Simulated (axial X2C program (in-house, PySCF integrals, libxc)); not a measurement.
## Outer orbitals of FrF⁻ at 2.519 Å, BP86

Computed with an in-house all-electron X2C program for linear molecules (integrals from PySCF). Spin-free means the one-electron spin-free X2C Hamiltonian; two-component (2c) means X2C with spin–orbit coupling and atomic mean-field two-electron Coulomb and Gaunt terms, so the difference of the two also holds small scalar two-electron terms. Basis: Fr dyall-av2z [14s16p10d5f], F dyall-av2z [6s5p2d] (cores contracted in-house); Gaussian nuclei, density fitting, unrestricted open shells. Masses: Fr 223.020 u, F 18.998 u.

The distance is close to the 2c PBE0 minimum; the highest filled and lowest empty levels are listed.

Spin-free orbitals, state M_S = 1/2, Λ = 0 (beyond evenly filled blocks: σα) (Löwdin shares):

| symmetry | occupied | ε (eV) | atomic character |
| --- | --- | --- | --- |
| σα | yes | -24.40 | 96% Fr s, 3% F p |
| σβ | yes | -24.39 | 96% Fr s, 3% F p |
| σα | yes | -20.56 | 94% F s, 2% Fr p |
| σβ | yes | -20.56 | 94% F s, 2% Fr p |
| π-α | yes | -8.60 | 99% Fr p |
| π+α | yes | -8.60 | 99% Fr p |
| π-β | yes | -8.56 | 99% Fr p |
| π+β | yes | -8.56 | 99% Fr p |
| σα | yes | -8.21 | 90% Fr p, 8% F p |
| σβ | yes | -8.19 | 90% Fr p, 8% F p |
| π-α | yes | -2.14 | 97% F p, 2% Fr d |
| π+α | yes | -2.14 | 97% F p, 2% Fr d |
| π-β | yes | -2.14 | 97% F p, 2% Fr d |
| π+β | yes | -2.14 | 97% F p, 2% Fr d |
| σα | yes | -2.02 | 88% F p, 6% Fr p, 4% Fr d |
| σβ | yes | -2.00 | 89% F p, 6% Fr p, 4% Fr d |
| σα | yes | 0.62 | 77% Fr s, 22% Fr p |
| σβ | no | 0.90 | 76% Fr s, 23% Fr p |
| σα | no | 1.02 | 66% Fr p, 33% Fr s |
| π-α | no | 1.02 | 100% Fr p |
| π+α | no | 1.02 | 100% Fr p |

The highest filled level is positive, so this functional does not bind it, and the empty levels of an anion are set by the basis.

Spinors with spin–orbit coupling (state Ω = 1/2):

```csv
ω,occupied,ε (eV),atomic character,λ mixture
1/2,yes,-24.37,"96% Fr s, 3% F p",100% σ
-1/2,yes,-24.36,"96% Fr s, 3% F p",100% σ
1/2,yes,-20.58,"94% F s, 2% Fr p",100% σ
-1/2,yes,-20.58,"94% F s, 2% Fr p",100% σ
-1/2,yes,-11.60,98% Fr p,"71% π, 29% σ"
1/2,yes,-11.59,98% Fr p,"70% π, 30% σ"
3/2,yes,-7.35,99% Fr p,100% π
-3/2,yes,-7.30,99% Fr p,100% π
1/2,yes,-7.10,"90% Fr p, 8% F p","71% σ, 29% π"
-1/2,yes,-7.10,"90% Fr p, 8% F p","71% σ, 29% π"
-1/2,yes,-2.18,"97% F p, 2% Fr d","98% π, 2% σ"
1/2,yes,-2.18,"97% F p, 2% Fr d","98% π, 2% σ"
3/2,yes,-2.13,"97% F p, 2% Fr d",100% π
-3/2,yes,-2.12,"97% F p, 2% Fr d",100% π
1/2,yes,-2.02,"87% F p, 7% Fr p, 4% Fr d","97% σ, 3% π"
-1/2,yes,-2.00,"88% F p, 7% Fr p, 4% Fr d","98% σ, 2% π"
1/2,yes,0.62,"77% Fr s, 22% Fr p",100% σ
-1/2,no,0.88,"76% Fr s, 23% Fr p",100% σ
1/2,no,1.02,"66% Fr p, 33% Fr s",100% σ
-1/2,no,1.03,100% Fr p,100% π
3/2,no,1.03,100% Fr p,100% π
```

The highest filled level is positive, so this functional does not bind it, and the empty levels of an anion are set by the basis.

Mulliken charges and populations of the two-component result (they depend on the basis, above all on diffuse functions):

Fr -0.17 e (s 12.80 p 30.24 d 30.13 f 14.00), F -0.83 e (s 3.98 p 5.84). ⟨Lz⟩ = 0.00 ħ and ⟨Sz⟩ = 0.50 ħ (0.50 and -0.01 on the two atoms), which add up to Ω.

The state is one determinant whose occupation by symmetry is held fixed; it was picked as the lowest of a PBE0 search that is not exhaustive. Density functionals use the spin component along the axis (collinear). PBE0 can misorder states that lie within some tenths of an eV, so this need not be the ground state of the molecule. The nearest other spin-free determinant of the search, M_S = 1/2, Λ = 1, lies 0.38 eV up at the distance of the search. The highest occupied level of some functionals is positive through self-interaction error; at Hartree–Fock it is bound.

Cost: 3 timed runs behind this (inputs of 2 atoms) took 3.8 to 60 s of wall time each, on one thread (processor not recorded).
